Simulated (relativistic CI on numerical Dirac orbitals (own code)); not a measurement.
## Forbidden lines of Bk42+

Method of calculation: Dirac-Coulomb-Breit CI, KLI orbitals optimised for each configuration, model QED (radiative potential, 1s self-energy scaled to tabulated hydrogen-like ionisation energies), unscaled Slater integrals (own radial code, finite nucleus).

CI space (outside the closed core [Ar] 3d10): 4s2.4p6.4d10.4f9, 4s2.4p6.4d9.4f10, 4s2.4p6.4d10.4f7.5s2, 4s2.4p5.4d10.4f10, 4s.4p6.4d10.4f10, 4p6.4d10.4f11, 4p6.4d10.4f10.5s. Levels of other configurations are missing.

| λ vac (Å) | Lower | Upper | Type | A (s⁻¹) | log gf |
| --- | --- | --- | --- | --- | --- |
| 528.69 | 4s2.4p6.4d10.4f9 4F°_9/2 [2] | 4s2.4p6.4d10.4f9 4G°_7/2 [27] | M1 | 5.21e+03 | -5.76 |
| 533.75 | 4s2.4p6.4d10.4f9 4I°_15/2 [1] | 4s2.4p6.4d10.4f9 4H°_13/2 [17] | M1 | 1.79e+04 | -4.97 |
| 621.82 | 4s2.4p6.4d10.4f9 4F°_9/2 [2] | 4s2.4p6.4d10.4f9 2H°_9/2 [19] | M1 | 3.56e+04 | -4.69 |
| 623.77 | 4s2.4p6.4d10.4f9 4I°_15/2 [1] | 4s2.4p6.4d10.4f9 4K°_17/2 [12] | M1 | 1.18e+04 | -4.91 |
| 668.23 | 4s2.4p6.4d10.4f9 4G°_11/2 [3] | 4s2.4p6.4d10.4f9 2H°_9/2 [19] | M1 | 9.06e+03 | -5.22 |
| 678.12 | 4s2.4p6.4d10.4f9 4G°_11/2 [3] | 4s2.4p6.4d10.4f9 2I°_11/2 [18] | M1 | 3.74e+04 | -4.51 |
| 709.79 | 4s2.4p6.4d10.4f9 2P°_3/2 [4] | 4s2.4p6.4d10.4f9 4P°_3/2 [21] | M1 | 2.93e+04 | -5.05 |
| 760.86 | 4s2.4p6.4d10.4f9 4I°_15/2 [1] | 4s2.4p6.4d10.4f9 6H°_15/2 [8] | M1 | 5.26e+04 | -4.14 |
| 826.88 | 4s2.4p6.4d10.4f9 2D°_5/2 [5] | 4s2.4p6.4d10.4f9 4G°_7/2 [27] | M1 | 8.79e+03 | -5.14 |
| 857.87 | 4s2.4p6.4d10.4f9 4I°_15/2 [1] | 4s2.4p6.4d10.4f9 6H°_13/2 [7] | M1 | 5.56e+04 | -4.07 |
| 872.15 | 4s2.4p6.4d10.4f9 4F°_9/2 [2] | 4s2.4p6.4d10.4f9 6F°_9/2 [11] | M1 | 1.10e+04 | -4.90 |
| 886.68 | 4s2.4p6.4d10.4f9 4F°_9/2 [2] | 4s2.4p6.4d10.4f9 4F°_7/2 [10] | M1 | 5.54e+04 | -4.28 |
| 915.80 | 4s2.4p6.4d10.4f9 6H°_13/2 [7] | 4s2.4p6.4d10.4f9 2H°_11/2 [28] | M1 | 1.85e+04 | -4.55 |
| 939.00 | 4s2.4p6.4d10.4f9 2P°_3/2 [4] | 4s2.4p6.4d10.4f9 4D°_5/2 [16] | M1 | 2.53e+04 | -4.70 |
| 944.91 | 4s2.4p6.4d10.4f9 4F°_9/2 [2] | 4s2.4p6.4d10.4f9 6F°_11/2 [9] | M1 | 1.53e+04 | -4.61 |
| 966.29 | 4s2.4p6.4d10.4f9 4G°_11/2 [3] | 4s2.4p6.4d10.4f9 6F°_9/2 [11] | M1 | 3.87e+04 | -4.27 |
| 975.71 | 4s2.4p6.4d10.4f9 2P°_3/2 [4] | 4s2.4p6.4d10.4f9 4D°_1/2 [14] | M1 | 4.57e+04 | -4.88 |
| 1022.5 | 4s2.4p6.4d10.4f9 2F°_7/2 [6] | 4s2.4p6.4d10.4f9 6P°_7/2 [23] | M1 | 1.05e+04 | -4.88 |
| 1056.4 | 4s2.4p6.4d10.4f9 4G°_11/2 [3] | 4s2.4p6.4d10.4f9 6F°_11/2 [9] | M1 | 7.10e+03 | -4.85 |
| 1079.4 | 4s2.4p6.4d10.4f9 2D°_5/2 [5] | 4s2.4p6.4d10.4f9 4G°_5/2 [20] | M1 | 2.79e+04 | -4.53 |

Terms are leading LS components. Brackets give the number of a level in order of energy, since labels repeat. The list gives strong lines, with weight on those to low levels, among the lowest 200 of 2570 levels, so that lines to higher ones, which can be the strongest, are missing. Levels whose partners in the same complex of configurations lie outside the list can be far off, and so can their lines. Rates are taken at the computed energies, electric ones in the length gauge.

At this charge energies of transitions that change n are usually good to better than 1 %, and those within a shell (Δn = 0) to a few per cent.

LS names give the leading component of a level, which can be under half, so a name can repeat, a term be missing and a line seem to break the LS rules.

Timing: the run behind this took 2 s of wall time on one thread (processor not recorded).
